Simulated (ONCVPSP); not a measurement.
# aluminium: ONCV pseudisation with PBE, scalar-relativistic reference atom.

| Property | Result |
| --- | --- |
| Element | Al |
| Generator | ONCVPSP 4.0.1 |
| Type | optimised norm-conserving Vanderbilt (ONCV) |
| Functional | PBE |
| Relativity | scalar-relativistic |
| Frozen core | [Ne] |
| Valence charge | 3 |
| Reference configuration | 3s2 3p1 |
| Partial waves | 3s: rc 1.55 bohr, ncon 5, nbas 8, qcut 4.7 1/bohr, local; 3p: rc 2.35 bohr, ncon 4, nbas 7, qcut 4 1/bohr, 1 projector |
| Local potential | the s channel |
| Core correction | Teter function, fcfact 3.75, rcfact 1.4 |

All-electron outer shells of the reference configuration (PBE, scalar-relativistic, ld1.x):

```json
{"shell": "2s", "level (eV)": "-108.17", "outermost node (bohr)": "0.16", "outermost maximum (bohr)": "0.50"}
{"shell": "2p", "level (eV)": "-69.64", "outermost node (bohr)": "–", "outermost maximum (bohr)": "0.43"}
{"shell": "3s", "level (eV)": "-7.75", "outermost node (bohr)": "0.80", "outermost maximum (bohr)": "2.09"}
{"shell": "3p", "level (eV)": "-2.71", "outermost node (bohr)": "0.82", "outermost maximum (bohr)": "2.64"}
```

Task: Does this generation succeed?

Result: No. ONCVPSP 4.0.1 stopped with "optimize: ERROR ps0norm > uunorm, code will stop": the continuity conditions at rc already need more norm inside rc than the all-electron wave has, so norm conservation cannot be met. It happened in the s channel.

Run time: the ONCVPSP run behind this lasted 0.22 s of wall time on one thread (processor not recorded).
